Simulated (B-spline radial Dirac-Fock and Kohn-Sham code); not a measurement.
**Ac⁵⁵⁺: scattering cross sections and density moments**

System: actinium as Ac⁵⁵⁺, configuration [Ar] 3d10 4s2 4p4.

These are calculated numbers from an atomic code on a B-spline grid; the model is configuration-average Dirac-Fock orbitals.

```
Sum of ⟨r⟩                          : 4.977 bohr
Sum of ⟨r²⟩                         : 1.139 bohr²
Sum of ⟨1/r⟩                        : 627.43 per bohr
Langevin diamagnetic susceptibility : -0.902 × 10⁻⁶ cm³/mol
Lamb shielding (α²/3)Σ⟨1/r⟩         : 11140 ppm
```

Coherent scattering is the Thomson cross section weighted by f₀², without anomalous dispersion; incoherent scattering is Klein-Nishina weighted by S. The Lamb formula is the non-relativistic shielding expression. Electron correlation is left out. A dash stands where the photon energy is too low for the impulse approximation behind that column.

| hν (keV) | coherent (b) | incoherent (b) | incoherent per electron (b) |
| --- | --- | --- | --- |
| 1 | 767.8 | – | – |
| 2 | 764.1 | – | – |
| 8.0478 | 696.7 | – | – |
| 10 | 663.0 | – | – |
| 30 | 333.3 | 5.910 | 0.174 |
| 100 | 65.87 | 11.08 | 0.326 |
| 200 | 20.72 | 11.39 | 0.335 |
| 1000 | 1.064 | 6.989 | 0.206 |

Incoherent scattering overtakes coherent scattering between 200 and 1000 keV.
